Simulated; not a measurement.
As+, configuration [Ar] 3d10 4s2 4p1.5 4d0.5 (fractional occupations, a model configuration).

Calculated with a radial shooting solver on a logarithmic mesh with Libxc functionals: scalar-relativistic Kohn-Sham, LDA (Slater exchange, Perdew-Zunger correlation), spin-polarised, spherical densities, point nucleus; open shells are filled with parallel spins first.

Energy parts (hartree):
total: -2257.23791
kinetic: 2299.91397
electron-nucleus: -5430.57755
Hartree: 953.60544
exchange-correlation: -80.17976

Orbitals (lengths in bohr, moments of r in powers of bohr; r(max) is where P^2 peaks):
| orbital | occ. | eigenvalue (hartree) | r(max) | <r^2> |
|---|---|---|---|---|
| 1s up | 1 | -430.3705 | 0.02978 | 0.002794 |
| 1s down | 1 | -430.3675 | 0.02978 | 0.002794 |
| 2s up | 1 | -54.98876 | 0.1703 | 0.04864 |
| 2s down | 1 | -54.98679 | 0.1703 | 0.04864 |
| 2p up | 3 | -48.32510 | 0.1363 | 0.03853 |
| 2p down | 3 | -48.32232 | 0.1363 | 0.03853 |
| 3s up | 1 | -7.40393 | 0.5222 | 0.4145 |
| 3s down | 1 | -7.39995 | 0.5222 | 0.4142 |
| 3p up | 3 | -5.34305 | 0.5209 | 0.4492 |
| 3p down | 3 | -5.33843 | 0.5210 | 0.4485 |
| 3d up | 5 | -1.94260 | 0.4751 | 0.5818 |
| 3d down | 5 | -1.93545 | 0.4749 | 0.5758 |
| 4s up | 1 | -0.94699 | 1.581 | 3.904 |
| 4s down | 1 | -0.89892 | 1.570 | 3.884 |
| 4p up | 1.5 | -0.56906 | 1.867 | 5.841 |
| 4p down | 0 | -0.51913 | 1.858 | 5.938 |
| 4d up | 0.5 | -0.16634 | 3.400 | 21.55 |
| 4d down | 0 | -0.13494 | 3.748 | 27.24 |
| 4f up | 0 | -0.04675 | 8.994 | 130.3 |
| 4f down | 0 | -0.04255 | 10.19 | 163.2 |
| 5s up | 0 | -0.22255 | 4.458 | 27.59 |
| 5s down | 0 | -0.19890 | 4.605 | 30.25 |
| 5p up | 0 | -0.14749 | 5.644 | 43.60 |
| 5p down | 0 | -0.13153 | 5.950 | 49.34 |
| 5d up | 0 | -0.06123 | 10.04 | 131.3 |
| 5d down | 0 | -0.05469 | 11.17 | 159.1 |

The highest occupied level is 4d up at -4.526 eV. The configuration is held as typed, so some empty levels lie below it. The density falls to 0.001 e/bohr^3 at r = 4.13 bohr. Spin moment in Bohr magnetons: 2. Summed over all electrons, <r^2> = 36.97 bohr^2, which gives a Langevin (diamagnetic) susceptibility term of -29.3 x 10^-6 cm^3/mol.

The run behind this needed 0.24 s on one thread (processor not recorded).
